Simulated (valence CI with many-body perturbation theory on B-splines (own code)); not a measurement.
# Sg93+: calculated level list

Computed by valence CI with perturbative core correlation (CI+MBPT): three valence electrons over a frozen Dirac-Fock core [Ne], a basis of 9 s, 9 p, 8 d, 6 f, 3 g, 1 h functions for each j, with the one-electron correlation potential Σ1, the two-electron term Σ2, the three-electron term Σ3, Breit, model QED; selected CI, second order for the rest, scaled by the run's own slope (own B-spline code, finite nucleus).

The last digits are not significant, and no measured levels were compared; by estimate large intervals hold to a few tenths of a per cent, small ones and those within an open d or f shell to about a per cent.

Levels 1 to 33 of 33, with energies above the lowest level, (3s^2 3p1/2) J=1/2. "Leading %" is the weight of the configuration and term that name the level; weights of strongly mixed levels are sums over their largest components and can fall short, so below about 35 % the name and the second component can differ from the true leading terms, or belong to a minority configuration. In the jj column 3d3/2^4 stands for four electrons in 3d with j = 3/2.

| No. | Configuration | Term | J | E (Ry) | Leading % | g | Leading jj |
| --- | --- | --- | --- | --- | --- | --- | --- |
| 1 | 3s2.3p | 2P° | 1/2 | 0.00 | 100 | 0.620 | 3s^2 3p1/2 (100 %) |
| 2 | 3s.3p2 | 4P | 1/2 | 22.68 | 46 | 1.990 | 3s 3p1/2^2 (100 %) |
| 3 | 3s2.3p | 2P° | 3/2 | 163.26 | 99 | 1.303 | 3s^2 3p3/2 (99 %) |
| 4 | 3s.3p2 | 4P | 3/2 | 182.00 | 84 | 1.568 | 3s 3p1/2 3p3/2 (98 %) |
| 5 | 3s.3p2 | 2D | 5/2 | 184.22 | 65 | 1.302 | 3s 3p1/2 3p3/2 (100 %) |
| 6 | 3s2.3d | 2D | 3/2 | 185.81 | 35 | 0.959 | 3s 3p1/2 3p3/2 (64 %) |
| 7 | 3s.3p2 | 2P | 1/2 | 187.77 | 67 | 1.297 | 3s 3p1/2 3p3/2 (100 %) |
| 8 | 3s2.3d | 2D | 3/2 | 191.48 | 62 | 0.843 | 3s^2 3d3/2 (62 %) |
| 9 | 3s.3p.3d | 4F° | 3/2 | 206.22 | 67 | 0.578 | 3s 3p1/2 3d3/2 (93 %) |
| 10 | 3s.3p.3d | 2F° | 5/2 | 208.62 | 38 | 0.984 | 3s 3p1/2 3d3/2 (100 %) |
| 11 | 3p3 | 2P° | 3/2 | 208.96 | 31 | 1.165 | 3p1/2^2 3p3/2 (62 %) |
| 12 | 3s.3p.3d | 4D° | 1/2 | 212.14 | 52 | 0.413 | 3s 3p1/2 3d3/2 (100 %) |
| 13 | 3s.3p.3d | 4D° | 3/2 | 213.95 | 20 | 1.247 | 3s 3p1/2 3d3/2 (69 %) |
| 14 | 3s2.3d | 2D | 5/2 | 220.88 | 99 | 1.172 | 3s^2 3d5/2 (99 %) |
| 15 | 3p2.3d | 2D | 3/2 | 233.42 | 44 | 0.766 | 3p1/2^2 3d3/2 (99 %) |
| 16 | 3s.3p.3d | 4P° | 5/2 | 240.04 | 38 | 1.336 | 3s 3p1/2 3d5/2 (100 %) |
| 17 | 3s.3p.3d | 2F° | 7/2 | 241.93 | 42 | 1.208 | 3s 3p1/2 3d5/2 (100 %) |
| 18 | 3s.3p.3d | 2F° | 5/2 | 243.17 | 49 | 1.017 | 3s 3p1/2 3d5/2 (100 %) |
| 19 | 3s.3p.3d | 2P° | 3/2 | 243.46 | 40 | 1.113 | 3s 3p1/2 3d5/2 (99 %) |
| 20 | 3p2.3d | 2D | 5/2 | 266.88 | 37 | 1.173 | 3p1/2^2 3d5/2 (99 %) |
| 21 | 3s.3p2 | 4P | 5/2 | 346.55 | 65 | 1.429 | 3s 3p3/2^2 (100 %) |
| 22 | 3s.3p2 | 2S | 1/2 | 351.01 | 67 | 1.941 | 3s 3p3/2^2 (100 %) |
| 23 | 3s.3p2 | 2P | 3/2 | 351.84 | 57 | 1.173 | 3s 3p3/2^2 (100 %) |
| 24 | 3p3 | 2D° | 5/2 | 369.65 | 41 | 1.191 | 3s 3p3/2 3d3/2 (59 %) |
| 25 | 3p3 | 4S° | 3/2 | 370.99 | 32 | 1.399 | 3p1/2 3p3/2^2 (58 %) |
| 26 | 3s.3p.3d | 4P° | 1/2 | 372.09 | 78 | 2.128 | 3s 3p3/2 3d3/2 (94 %) |
| 27 | 3s.3p.3d | 4D° | 3/2 | 372.40 | 31 | 1.225 | 3s 3p3/2 3d3/2 (68 %) |
| 28 | 3s.3p.3d | 2F° | 7/2 | 372.89 | 48 | 1.178 | 3s 3p3/2 3d3/2 (99 %) |
| 29 | 3p3 | 2P° | 1/2 | 373.22 | 63 | 0.603 | 3p1/2 3p3/2^2 (63 %) |
| 30 | 3p3 | 2D° | 5/2 | 373.60 | 35 | 1.101 | 3s 3p3/2 3d3/2 (64 %) |
| 31 | 3s.3p.3d | 2D° | 3/2 | 376.72 | 53 | 1.014 | 3s 3p3/2 3d3/2 (90 %) |
| 32 | 3s.3p.3d | 2F° | 5/2 | 377.95 | 47 | 1.003 | 3s 3p3/2 3d3/2 (77 %) |
| 33 | 3s.3p.3d | 2P° | 1/2 | 379.07 | 48 | 0.612 | 3s 3p3/2 3d3/2 (70 %) |

The ionisation energy to 3s2 1S_0 of the next ion comes out as 16828 eV (NIST: 16800 ± 400 eV (theoretical)). All 33 levels together are meant to be complete up to 391.79 Ry.

The run behind this needed 27 s of wall time on one thread of Arm Neoverse N1. The host was shared with other jobs.
